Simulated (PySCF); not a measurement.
**How methods differ on the ionisation energy of Ra(67+)**

Ra(67+) [Ar] 3d3 (4F) → Ra(68+) [Ar] 3d2 (3F), as a difference of total energies. Computed with PySCF 2.14 in an uncontracted even-tempered set (17 s from 20 bohr⁻², ratio 2.5; 13 p from 26 bohr⁻², ratio 2.5; 7 d from 26 bohr⁻², ratio 2.5; 4 f from 95 bohr⁻², ratio 2.7; 3 g from 140 bohr⁻², ratio 2.7), with scalar relativity by spin-free X2C-1e. Correlated levels: outer shells: [Ne] frozen; virtual orbitals above 40 to 60 times the deepest correlated orbital energy dropped. The calculations carry no spin-orbit coupling.

| method | ionisation energy (eV) |
| --- | --- |
| UHF | 7815.4 |
| LDA | 7812.8 |
| PBE | 7813.4 |
| PBE0 | 7814.3 |
| r2SCAN | 7816.5 |
| M06-2X | 7817.3 |
| BHandHLYP | 7815.3 |
| MP2 (outer shells) | 7815.4 |
| SCS-MP2 (outer shells) | 7815.1 |

Spin-orbit coupling is strong in these open shells (close to jj coupling). The scalar numbers leave it out and a first-order estimate fails, so it can dominate the gap to the real levels.

Breit and QED terms and the two-electron picture change are absent.

For comparison: 7890 ± 40 eV (theoretical estimate listed by NIST; NIST Atomic Spectra Database, ionization energies).
